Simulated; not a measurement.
Program: an electronic-structure code.

input.yaml

```yaml
crystal:
  periodic: [false, false, false]
  atoms:
    - { symbol: O, position_ang: [-0.745597, 1.11823, -1.094977] }
    - { symbol: B, position_ang: [-0.249376, 0.269503, -0.222582] }
    - { symbol: C, position_ang: [0.270374, -0.563913, 0.781796] }
    - { symbol: F, position_ang: [0.035745, -1.900216, 0.863653] }
    - { symbol: H, position_ang: [-0.232461, 1.258831, -1.899329] }
    - { symbol: H, position_ang: [0.921305, -0.182436, 1.571428] }
magnetization:
  spin_polarized: true
basis:
  gaussian: { orbitals: def2-SVPD }
hamiltonian:
  xc: pbe0
  dispersion: d4
neb:
  order_check: false
  images: 7
  f_tol: 0.05
  max_iterations: 8
  initial_path: linear
  final_atoms:
    - { symbol: H, position_ang: [0.67118575, 0.02099972, 1.43656253] }
    - { symbol: H, position_ang: [-1.15292613, 1.21784537, -1.25011844] }
    - { symbol: F, position_ang: [-0.11168504, -1.61730635, 0.56738053] }
    - { symbol: C, position_ang: [0.15552354, -0.2903145, 0.5240574] }
    - { symbol: B, position_ang: [-0.40534964, 0.57056504, -0.58915605] }
    - { symbol: O, position_ang: [0.84324152, 0.09820973, -0.68873697] }
```

Launched with:

```bash
$ dft run input.yaml --threads 2 --pin off --max-ram 3072MiB --backend cpu --events-out ev --progress --plain --runs-dir out
```

Question: What does the program answer?

Answer: The input was rejected before any iteration.

```
Error: 6 input errors — fix all and re-run
  1. invalid value for `neb.final_atoms`: atom 0 is H but atom 0 of crystal.atoms is O — the final endpoint must list the same atoms in the same order
  2. invalid value for `neb.final_atoms`: atom 1 is H but atom 1 of crystal.atoms is B — the final endpoint must list the same atoms in the same order
  3. invalid value for `neb.final_atoms`: atom 2 is F but atom 2 of crystal.atoms is C — the final endpoint must list the same atoms in the same order
  4. invalid value for `neb.final_atoms`: atom 3 is C but atom 3 of crystal.atoms is F — the final endpoint must list the same atoms in the same order
  5. invalid value for `neb.final_atoms`: atom 4 is B but atom 4 of crystal.atoms is H — the final endpoint must list the same atoms in the same order
  6. invalid value for `neb.final_atoms`: atom 5 is O but atom 5 of crystal.atoms is H — the final endpoint must list the same atoms in the same order
```

Cost: the PBE0-D4/def2-SVPD path search behind this (6 atoms in its input) lasted 0.02 s of wall time on 2 threads of Intel Xeon 6975P-C (Granite Rapids). The host was shared with other jobs. The program was a development build.
